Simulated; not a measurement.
Values are calculated unless marked as measured or tabulated.
Np, configuration [Rn] 5f4 6d1 7s2. Level of theory: scalar-relativistic Kohn-Sham, HCTH/407, spin-polarised, spherical densities, finite nucleus; open shells are filled with parallel spins first (spin-orbit coupling, left out, can overturn this in heavy ions); Fermi nuclear charge, rms radius 5.7436 fm (a radial shooting solver on a logarithmic mesh with Libxc functionals).

Unscreened Slater integrals over Kohn-Sham orbitals (eV). They are taken over the spin-up orbitals.

F0(6d,6d): 8.0186
F2(6d,6d): 4.0673
F4(6d,6d): 2.6491
F0(6d,7s): 6.8659
G2(6d,7s): 2.6917
F0(6d,5f): 10.160
F2(6d,5f): 3.2577
F4(6d,5f): 1.7348
G1(6d,5f): 2.0591
G3(6d,5f): 1.4774
G5(6d,5f): 1.0952
F0(6d,6p): 9.7986
F2(6d,6p): 4.2959
G1(6d,6p): 4.4516
G3(6d,6p): 2.7722
F0(7s,7s): 6.2389
F0(7s,5f): 7.9157
G3(7s,5f): 0.51094
F0(7s,6p): 7.7277
G1(7s,6p): 0.72116
F0(5f,5f): 18.185
F2(5f,5f): 8.9093
F4(5f,5f): 5.7635
F6(5f,5f): 4.2108
F0(5f,6p): 15.279
F2(5f,6p): 6.9904
G2(5f,6p): 4.9493
G4(5f,6p): 3.5965
F0(6p,6p): 13.872
F2(6p,6p): 7.5719

Derived for the open shells (J is the average intra-shell exchange parameter used in DFT+U). 5f: F4/F2 = 0.647, F6/F2 = 0.473, J = (286 F2 + 195 F4 + 250 F6)/6435 = 0.7342 eV. 6d: Racah B = F2/49 - 5 F4/441 = 0.05297 eV, C = 35 F4/441 = 0.2102 eV, C/B = 3.97, F4/F2 = 0.651, J = (F2 + F4)/14 = 0.4797 eV.

Cost: the calculation behind this took 0.31 s (wall time) on one thread (processor not recorded).
